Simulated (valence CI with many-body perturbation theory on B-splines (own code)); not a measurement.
**Which ion has this spectrum?**

A relativistic CI+MBPT calculation for an atom or ion with 71 electrons gives these levels (cm⁻¹):

| J | Parity | E | g |
| --- | --- | --- | --- |
| 3/2 | even | 0 | 0.76 |
| 5/2 | even | 305226 | 1.06 |
| 3/2 | even | 318702 | 1.16 |
| 9/2 | even | 333325 | 1.03 |
| 1/2 | even | 333434 | 1.78 |
| 7/2 | even | 333986 | 1.04 |
| 5/2 | even | 395488 | 1.21 |
| 7/2 | even | 633579 | 1.14 |
| 9/2 | even | 648222 | 1.13 |
| 3/2 | even | 657868 | 1.10 |
| 1/2 | even | 665720 | 1.55 |
| 5/2 | even | 666413 | 1.34 |
| 11/2 | even | 672974 | 1.09 |
| 7/2 | even | 693243 | 1.08 |

The energies are calculated, and their last digits are not significant.

Which is it?
A. Rg40+
B. Cn41+
C. Ds39+
D. Mt38+

B. Cn41+, ground level (5d3/2^3) J=3/2.

Time and hardware: the run behind this took 2 min of wall time on one thread of AMD EPYC 7R43 (Zen 3). The host was shared with other jobs.
